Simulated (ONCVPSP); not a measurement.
## Pseudopotential generation for platinum (Pt): ONCV, LDA (Perdew-Wang 92), scalar-relativistic.

| Quantity | Value |
| --- | --- |
| Element | platinum |
| Generator | ONCVPSP 4.0.1 |
| Type | optimised norm-conserving Vanderbilt (ONCV) |
| Functional | LDA (Perdew-Wang 92) |
| Relativity | scalar-relativistic |
| Frozen core | [Kr] 4d10 4f14 |
| Valence charge | 18 |
| Reference configuration | 5s2 5p6 5d9.5 6s0.5 |
| Partial waves | 5s+6s: rc 1.35 bohr, ncon 3, nbas 7, qcut 11.2 1/bohr, 2 projectors; 5p: rc 1.50 bohr, ncon 4, nbas 8, qcut 10.9 1/bohr, 2 projectors, debl 0.4 Ha; 5d: rc 1.35 bohr, ncon 4, nbas 9, qcut 9.3 1/bohr, local |
| Local potential | the d channel |
| Core correction | none |

All-electron outer shells of the reference configuration (LDA (PZ), scalar-relativistic, ld1.x):

```json
{"shell": "5s", "level (eV)": "-100.97", "outermost node (bohr)": "0.49", "outermost maximum (bohr)": "0.87"}
{"shell": "4f", "level (eV)": "-69.24", "outermost node (bohr)": "–", "outermost maximum (bohr)": "0.38"}
{"shell": "5p", "level (eV)": "-55.12", "outermost node (bohr)": "0.53", "outermost maximum (bohr)": "0.98"}
{"shell": "6s", "level (eV)": "-5.58", "outermost node (bohr)": "1.14", "outermost maximum (bohr)": "2.41"}
{"shell": "5d", "level (eV)": "-5.52", "outermost node (bohr)": "0.57", "outermost maximum (bohr)": "1.28"}
```

Does the generator finish with these settings?

No. ONCVPSP 4.0.1 stopped with "ERROR pspot: first pseudo wave function has node, program will stop": the optimised pseudo-wave of the first projector has a node, so the radial equation cannot be inverted for a potential. It happened in the s channel.

Run time: the ONCVPSP run behind this lasted 0.23 s of wall time on one thread (processor not recorded).
